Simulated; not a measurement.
Consider the ligand exchange at the Si–N bond: `N[SiH](N)N[SiH3]` + `N#CO` → `N#CO[SiH3]` + `N[SiH](N)N`.

Isolated molecules relaxed with PBE0-D4/def2-TZVP; ΔE leaves out vibrations. CBS: MP2 limit from def2 TZ/QZ plus the TZ coupled-cluster correction, frozen cores. This one scheme is used for every species. DFT in def2-TZVPP. One conformer a species, not always the lowest.

CCSD(T)/CBS gives -36.2 kJ/mol.

Task: Another level gave -29.3 kJ/mol. Which?
A. PBE-D4/def2-TZVPP
B. MP2/def2-TZVPP
C. HF/def2-TZVPP
D. B2PLYP/def2-TZVPP

Result: A. PBE-D4 -29.3, MP2/def2-TZVPP -36.2, B2PLYP -41.4, HF/def2-TZVPP -47.8 kJ/mol.

Largest T1 diagnostic among the species: 0.014.

The D4 term adds +7.8 kJ/mol with B3LYP and +4.4 kJ/mol with PBE0; it sums over pairs of atoms, weighted by their polarisabilities, and B3LYP, whose exchange is more repulsive, gets the larger term. In def2-TZVPP, CCSD(T) changes the Hartree–Fock value by +13.3 kJ/mol (the triples alone add +1.8 kJ/mol) and MP2 changes it by +11.6 kJ/mol.

B3LYP here is the variant with VWN-RPA as its local correlation; programs differ in this.

CCSD(T)/CBS has its own doubt, a few kJ/mol and more with outer-core shells, so smaller differences from it don't rank the levels.

Wall times of runs on species here (4 to 14 atoms): PBE-D4/def2-TZVPP single point (4 runs), 2 to 3.9 s each; PBE0-D4/def2-TZVP vibrational analysis (3 runs), 22 to 89 s each. They ran on 2 to 4 threads of AMD EPYC 7R13 or Arm Neoverse V1. The hosts were shared, and the program was a development build.
